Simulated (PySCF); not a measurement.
C₄H₁₁ClGaN, singlet, geometry from GFN2-xTB (such geometries of metal compounds can be far from the true shape) (in this run its highest filled SCF level lies above zero, so its values depend strongly on the basis, on diffuse functions most of all), atoms displaced at random by about 0.03 Å a coordinate; TPSS/STO-3G, gradient (PySCF).

The PySCF input:
```python
from pyscf import gto, scf, dft

mol = gto.M(
    atom='''
Ga    0.299028   -0.212859    0.004757
Cl    2.008208   -0.405165    1.198319
C     0.223772   -1.535634   -1.595390
C    -1.021837   -1.415652   -2.570067
H     0.193336   -2.555302   -1.151012
H     1.105582   -1.340024   -2.145523
H    -1.034784   -0.422950   -3.073627
H    -1.924117   -1.574761   -2.115656
H    -0.901841   -2.157344   -3.342224
N    -0.929735    1.162979    0.455703
C    -2.156059    1.396889   -0.255880
C    -0.740975    2.023404    1.560177
H    -2.987918    1.309410    0.338507
H    -2.144198    2.448819   -0.668045
H    -2.223019    0.755082   -1.104866
H    -0.701044    3.048397    1.332378
H    -1.598392    1.933239    2.301102
H     0.117635    1.742264    2.132460
''',
    basis='sto-3g',
    charge=0,
    spin=0,
    verbose=4,
)

mf = dft.RKS(mol)
mf.xc = 'tpss'
mf.conv_tol = 1e-6
mf.kernel()
g = mf.nuc_grad_method()
grad = g.kernel()
```

Task: What does PySCF print? Leave out banner, timings and long lists.

Result: 
```
PySCF version 2.14.0

[INPUT] verbose = 4
[INPUT] num. atoms = 18
[INPUT] num. electrons = 90
[INPUT] charge = 0
[INPUT] spin (= nelec alpha-beta = 2S) = 0
[INPUT] symmetry False subgroup None
[INPUT] Mole.unit = angstrom
[INPUT] Symbol           X                Y                Z      unit          X                Y                Z       unit  Magmom
[INPUT]  1 Ga     0.299028000000  -0.212859000000   0.004757000000 AA    0.565081023576  -0.402245213149   0.008989427175 Bohr   0.0
[INPUT]  2 Cl     2.008208000000  -0.405165000000   1.198319000000 AA    3.794963121161  -0.765650885259   2.264494719863 Bohr   0.0
[INPUT]  3 C      0.223772000000  -1.535634000000  -1.595390000000 AA    0.422867794346  -2.901927687570  -3.014850161870 Bohr   0.0
[INPUT]  4 C     -1.021837000000  -1.415652000000  -2.570067000000 AA   -1.930992073947  -2.675194567693  -4.856722751783 Bohr   0.0
[INPUT]  5 H      0.193336000000  -2.555302000000  -1.151012000000 AA    0.365352090019  -4.828820945553  -2.175097446088 Bohr   0.0
[INPUT]  6 H      1.105582000000  -1.340024000000  -2.145523000000 AA    2.089247188249  -2.532278360344  -4.054450863955 Bohr   0.0
[INPUT]  7 H     -1.034784000000  -0.422950000000  -3.073627000000 AA   -1.955458358082  -0.799259664385  -5.808313239069 Bohr   0.0
[INPUT]  8 H     -1.924117000000  -1.574761000000  -2.115656000000 AA   -3.636054161620  -2.975867001646  -3.998010413793 Bohr   0.0
[INPUT]  9 H     -0.901841000000  -2.157344000000  -3.342224000000 AA   -1.704232497904  -4.076789316474  -6.315888006948 Bohr   0.0
[INPUT] 10 N     -0.929735000000   1.162979000000   0.455703000000 AA   -1.756944518422   2.197711798621   0.861153864143 Bohr   0.0
[INPUT] 11 C     -2.156059000000   1.396889000000  -0.255880000000 AA   -4.074361018404   2.639737636418  -0.483543120754 Bohr   0.0
[INPUT] 12 C     -0.740975000000   2.023404000000   1.560177000000 AA   -1.400239815150   3.823679399349   2.948307235846 Bohr   0.0
[INPUT] 13 H     -2.987918000000   1.309410000000   0.338507000000 AA   -5.646346702658   2.474426284767   0.639685521248 Bohr   0.0
[INPUT] 14 H     -2.144198000000   2.448819000000  -0.668045000000 AA   -4.051946976840   4.627597238631  -1.262422088885 Bohr   0.0
[INPUT] 15 H     -2.223019000000   0.755082000000  -1.104866000000 AA   -4.200897079704   1.426898181589  -2.087894144344 Bohr   0.0
[INPUT] 16 H     -0.701044000000   3.048397000000   1.332378000000 AA   -1.324781161270   5.760635448946   2.517829514396 Bohr   0.0
[INPUT] 17 H     -1.598392000000   1.933239000000   2.301102000000 AA   -3.020523119696   3.653292243328   4.348452564689 Bohr   0.0
[INPUT] 18 H      0.117635000000   1.742264000000   2.132460000000 AA    0.222297932663   3.292401796689   4.029765371590 Bohr   0.0

nuclear repulsion = 653.768931528151
number of shells = 39
number of NR pGTOs = 189
number of NR cGTOs = 63
basis = sto-3g
ecp = {}

******** <class 'pyscf.dft.rks.RKS'> ********
method = RKS
initial guess = minao
damping factor = 0
level_shift factor = 0
DIIS = <class 'pyscf.scf.diis.CDIIS'>
diis_start_cycle = 1
diis_space = 8
diis_damp = 0
SCF conv_tol = 1e-06
SCF conv_tol_grad = None
SCF max_cycles = 50
direct_scf = True
direct_scf_tol = 1e-13
XC library pyscf.dft.libxc version 7.1.2
    S. Lehtola, C. Steigemann, M. J. T. Oliveira, and M. A. L. Marques,  SoftwareX 7, 1–5 (2018)
XC functionals = tpss
    J. Tao, J. P. Perdew, V. N. Staroverov, and G. E. Scuseria,  Phys. Rev. Lett. 91, 146401 (2003)
    J. P. Perdew, J. Tao, V. N. Staroverov, and G. E. Scuseria,  J. Chem. Phys. 120, 6898 (2004)
    J. Tao, J. P. Perdew, V. N. Staroverov, and G. E. Scuseria,  Phys. Rev. Lett. 91, 146401 (2003)
    J. P. Perdew, J. Tao, V. N. Staroverov, and G. E. Scuseria,  J. Chem. Phys. 120, 6898 (2004)
radial grids:
    Treutler-Ahlrichs [JCP 102, 346 (1995); DOI:10.1063/1.469408] (M4) radial grids

becke partition: Becke, JCP 88, 2547 (1988); DOI:10.1063/1.454033
pruning grids: <function nwchem_prune>
grids dens level: 3
symmetrized grids: False
atomic radii adjust function: <function treutler_atomic_radii_adjust>
small_rho_cutoff = 0
Set gradient conv threshold to 0.001
Initial guess from minao.
tot grids = 218048
init E= -2566.70298667158
  HOMO = -0.436607808956655  LUMO = -0.326549709973944  gap/eV = 2.99483
cycle= 1 E= -2568.59565059233  delta_E= -1.89  |g|= 0.581  |ddm|= 5.11
  HOMO = 0.345373767428534  LUMO = 0.378444802677901  gap/eV = 0.89991
cycle= 2 E= -2529.06881794092  delta_E= 39.5  |g|= 7.65  |ddm|= 11.1
  HOMO = 0.122730553812689  LUMO = 0.124516925398934  gap/eV = 0.04861
cycle= 3 E= -2565.90112917133  delta_E= -36.8  |g|= 2.96  |ddm|= 9.66
  HOMO = 0.110757390512043  LUMO = 0.113971470536381  gap/eV = 0.08746
cycle= 4 E= -2565.85285744129  delta_E= 0.0483  |g|= 3.13  |ddm|= 2.95
  HOMO = 0.139345897898915  LUMO = 0.141268145756405  gap/eV = 0.05231
cycle= 5 E= -2565.46414854691  delta_E= 0.389  |g|= 3.26  |ddm|=    3
  HOMO = 0.103608262405384  LUMO = 0.1102155491073  gap/eV = 0.17979
cycle= 6 E= -2566.01263582855  delta_E= -0.548  |g|=  2.9  |ddm|= 2.34
  HOMO = 0.0923136725727569  LUMO = 0.097128835521711  gap/eV = 0.13103
cycle= 7 E= -2566.41751291031  delta_E= -0.405  |g|= 2.56  |ddm|= 2.66
  HOMO = 0.0746780495370972  LUMO = 0.0771880337222366  gap/eV = 0.06830
cycle= 8 E= -2567.74007126147  delta_E= -1.32  |g|= 2.07  |ddm|= 2.99
  HOMO = 0.0332260079941613  LUMO = 0.0610249097086265  gap/eV = 0.75645
cycle= 9 E= -2568.75874035733  delta_E= -1.02  |g|= 0.253  |ddm|= 2.47
  HOMO = -0.065879226257061  LUMO = -0.0158306672385276  gap/eV = 1.36189
cycle= 10 E= -2568.69564337839  delta_E= 0.0631  |g|= 0.453  |ddm|=  1.3
  HOMO = 0.00197614112544764  LUMO = 0.0124662157340987  gap/eV = 0.28545
cycle= 11 E= -2568.77305750244  delta_E= -0.0774  |g|= 0.134  |ddm|= 1.19
  HOMO = 0.0103970474637333  LUMO = 0.0155917308228946  gap/eV = 0.14135
cycle= 12 E= -2568.77813813964  delta_E= -0.00508  |g|= 0.0801  |ddm|= 0.253
  HOMO = 0.0071049055505652  LUMO = 0.0145087879121215  gap/eV = 0.20147
cycle= 13 E= -2568.78014524478  delta_E= -0.00201  |g|= 0.0243  |ddm|= 0.117
  HOMO = 0.00372206174226553  LUMO = 0.0144651661278941  gap/eV = 0.29233
cycle= 14 E= -2568.78035952029  delta_E= -0.000214  |g|= 0.0038  |ddm|= 0.0574
  HOMO = 0.00380772942825414  LUMO = 0.0144690317949147  gap/eV = 0.29011
cycle= 15 E= -2568.78036414571  delta_E= -4.63e-06  |g|= 0.00278  |ddm|= 0.0161
  HOMO = 0.00361418187918561  LUMO = 0.0143942108712303  gap/eV = 0.29334
cycle= 16 E= -2568.78036702688  delta_E= -2.88e-06  |g|= 0.000364  |ddm|= 0.00658
  HOMO = 0.00362404796415206  LUMO = 0.0144139132152052  gap/eV = 0.29361
cycle= 17 E= -2568.78036707567  delta_E= -4.88e-08  |g|= 0.000194  |ddm|= 0.00135
  HOMO = 0.00378881563167699  LUMO = 0.0144391284797301  gap/eV = 0.28981
Extra cycle  E= -2568.78036607217  delta_E= 1e-06  |g|= 0.00166  |ddm|= 0.00401
converged SCF energy = -2568.78036607217

******** <class 'pyscf.grad.rks.Gradients'> for <class 'pyscf.dft.rks.RKS'> ********
unit = Eh/Bohr
grid_response = False
--------------- RKS gradients ---------------
         x                y                z
0 Ga     0.0680878262    -0.0460727485     0.0072249450
1 Cl     0.0096989657    -0.0028583800     0.0052708806
2 C     0.0507962080    -0.0267598763    -0.0590802503
3 C    -0.0777311418    -0.0328191004     0.0220862355
4 H    -0.0098454513    -0.0033557617     0.0065234067
5 H    -0.0353264174     0.0040487970     0.0220283302
6 H     0.0009181188     0.0052902017    -0.0042836097
7 H     0.0663484251     0.0109854623    -0.0390582098
8 H    -0.0011215205     0.0163798021     0.0182466956
9 N    -0.1075617910     0.1282961499     0.0502095526
10 C    -0.0303781680    -0.0535984205     0.0584630780
11 C     0.0356895271     0.0065812387    -0.0770783527
12 H     0.0648396399     0.0093807377    -0.0473919671
13 H     0.0040367451     0.0078096124    -0.0046737780
14 H     0.0045574632     0.0235710749     0.0230874318
15 H    -0.0062080551    -0.0522088602     0.0189532509
16 H    -0.0063685290    -0.0003770558     0.0102783045
17 H    -0.0303047592     0.0057692552    -0.0107414199
----------------------------------------------
```
